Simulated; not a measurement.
A set of 12 reactions (group exchange), with CCSD(T)/CBS values in kJ/mol:

```
                                                                                         reaction      ΔE
                                    `C=C[SiH2]C=N` + `N=C[SiH2]N` → `N=C[SiH2][SiH2]N` + `C=CC=N`    -3.2
                                            `C[Si](F)(Cl)N=C=O` + BH₃ → `B[Si](C)(F)Cl` + `N=C=O`   125.9
                          `OCO[SiH2]O` + `[CH3][Ga]1[CH2][S]1` → `O[SiH2][Ga]1[CH2][S]1` + `COCO`   169.8
               `C[O][Sn]([F])([F])[F]` + `C1CS[SiH2]1` → `CC1C[SiH2]S1` + `[OH][Sn]([F])([F])[F]`   -72.5
                                      `[CH3][Y]([CH3])[NH2]` + CH₄ → `[CH3][Y]([CH3])[CH3]` + NH₃   129.4
                             `[AlH2][SiH]([SiH3])CCl` + `CCC` → `CC(C)CCl` + `[AlH2][SiH2][SiH3]`    29.8
                                            `C=CC(F)(F)F` + `C[SiH2]F` → `C=CC[SiH2]F` + `FC(F)F`    17.8
`[SiH3][CH]1[S][GeH2]1` + `[CH2]1O[SiH2][AlH]1` → `[SiH3][SiH]1O[CH2][AlH]1` + `[CH2]1[S][GeH2]1`     8.3
                   `C=C[Si](F)(F)[SiH3]` + `[CH3][AlH2]` → `C=[CH][AlH][CH3]` + `F[SiH](F)[SiH3]`     2.1
                       `CC[CH2][AlH][F]` + `CC(C)NC(C)(C)C` → `CC(C)[NH][AlH][F]` + `CCCC(C)(C)C`  -136.9
                                  `CC(C)[Si]O` + `F[SiH2]N[SiH3]` → `C[SiH2]N[SiH2]F` + `CC[Si]O`   -52.8
                                                `[BH2][Zn][NH2]` + SiH₄ → `[BH2][Zn][SiH3]` + NH₃     7.0
```

Computed with an electronic-structure code on PBE0-D4/def2-TZVP structures; ΔE is electronic, products minus reactants. CBS: MP2 limit from def2 TZ/QZ plus the TZ coupled-cluster correction, frozen cores. This one scheme is used for every species. Functionals use def2-TZVPP. Elements past krypton have def2 core potentials. For Ga, Ge, Sn, Y outer-core shells are correlated without core-valence functions, which leaves a few kJ/mol of doubt a bond. Scalar relativity is left out up to krypton. Each species was taken in one conformer, which may not be the lowest. Close contacts that the SMILES don't draw, and that count in the energies: Cl···Al 2.56 Å in `[AlH2][SiH]([SiH3])CCl`.

(1) Give the mean, mean absolute and largest difference (level minus CCSD(T)/CBS, kJ/mol) for: PBE-D4, r2SCAN-D4, PBE0-D4, ωB97X-V, ωB97M-V, B2PLYP, PBE0, HF/def2-TZVPP, SCS-MP2/def2-TZVPP, HF/def2-QZVPP, MP2/def2-QZVPP, SCS-MP2/def2-QZVPP, HF/CBS(def2), MP2/CBS(def2). (An estimate is asked.)

The largest T1 diagnostic in the set is 0.018, for `N=C=O` (customary mark 0.02).

CCSD(T)/CBS is a level of theory with its own doubt, and the functionals carry their triple-zeta basis error, so these figures describe this set and don't rank the functionals.

Results:

(1) The calculation gave: 
| level | mean | mean absolute | largest |
| --- | --- | --- | --- |
| PBE-D4 | -6.5 | 10.8 | -27.4 |
| r2SCAN-D4 | -1.9 | 4.9 | -10.3 |
| PBE0-D4 | -5.0 | 7.9 | -16.9 |
| ωB97X-V | 0.3 | 3.1 | 6.2 |
| ωB97M-V | 1.7 | 2.6 | 5.5 |
| B2PLYP | 0.6 | 2.5 | 6.4 |
| PBE0 | -5.3 | 7.8 | -18.0 |
| HF/def2-TZVPP | 3.9 | 8.0 | 22.1 |
| SCS-MP2/def2-TZVPP | 3.2 | 5.5 | 11.1 |
| HF/def2-QZVPP | 4.3 | 8.2 | 23.1 |
| MP2/def2-QZVPP | 2.7 | 5.7 | 12.3 |
| SCS-MP2/def2-QZVPP | 3.3 | 5.4 | 11.1 |
| HF/CBS(def2) | 4.4 | 8.3 | 23.3 |
| MP2/CBS(def2) | 2.5 | 5.6 | 12.1 |

Wall-clock times of runs on species here (4 to 25 atoms): PBE-D4/def2-TZVPP single point (47 runs), 0.3 to 15 s each on 2 to 6 threads, plus one NVIDIA H100 GPU for 5 of the runs; r2SCAN-D4/def2-TZVPP single point (47 runs), 0.6 to 31 s each on 2 to 6 threads, plus one NVIDIA H100 GPU for 5 of the runs; wB97X-V/def2-TZVPP single point (47 runs), 0.75 to 75 s each on 2 to 6 threads, plus one NVIDIA H100 GPU for 5 of the runs; CCSD(T)/def2-QZVPP single point (9 runs), 4.6 s to 6.2 min each on 2 to 4 threads, plus one NVIDIA H100 GPU for 2 of the runs; PBE0-D4/def2-TZVP relaxation (47 runs), 0.85 s to 3.9 min each on 2 to 6 threads, plus one NVIDIA H100 GPU for 7 of the runs; PBE0-D4/def2-TZVP vibrational analysis (33 runs), 1.7 s to 5 min each on 2 to 4 threads, plus one NVIDIA H100 GPU for 3 of the runs. They ran on various AMD EPYC, Arm Neoverse and Intel Xeon processors (where recorded). Some hosts and some GPUs were shared with other jobs. The program was a development build.
